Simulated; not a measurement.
Values are calculated unless marked as measured or tabulated.
Coulomb parameter of the 5f shell of neutral neptunium in the model configuration [Rn] 5f3 6d2 7s2, as a second difference U = [E(n + 0.5) + E(n - 0.5) - 2 E(n)] / (0.5)^2 with all orbitals relaxed. "Bare": the charge of the atom changes with n. "Screened": the 6d shell takes up the change at fixed total charge, which measures U(5f,5f) + U(6d,6d) - 2 U(5f,6d). Level of theory: scalar-relativistic Kohn-Sham, PBE, spin-unpolarised, spherical densities, finite nucleus; Fermi nuclear charge, rms radius 5.7436 fm (a radial shooting solver on a logarithmic mesh with Libxc functionals).

| case | configuration | E - E(n) (eV) |
|---|---|---|
| start | [Rn] 5f3 6d2 7s2 | 0.000 |
| bare +0.5 | [Rn] 5f3.5 6d2 7s2 | -2.578 |
| bare -0.5 | [Rn] 5f2.5 6d2 7s2 | 5.113 |
| screened +0.5 | [Rn] 5f3.5 6d1.5 7s2 | -1.929 |
| screened -0.5 | [Rn] 5f2.5 6d2.5 7s2 | 2.563 |

U(bare) = 10.138 eV, U(screened by 6d) = 2.535 eV, against the Slater integral F0(5f,5f) = 18.691 eV with frozen orbitals. The step up makes a negative ion, whose loosely bound charge lowers the bare value.

Timing: 5 timed runs behind this needed 0.3 to 0.32 s of wall time each (median 0.32 s), on one thread (processor not recorded).
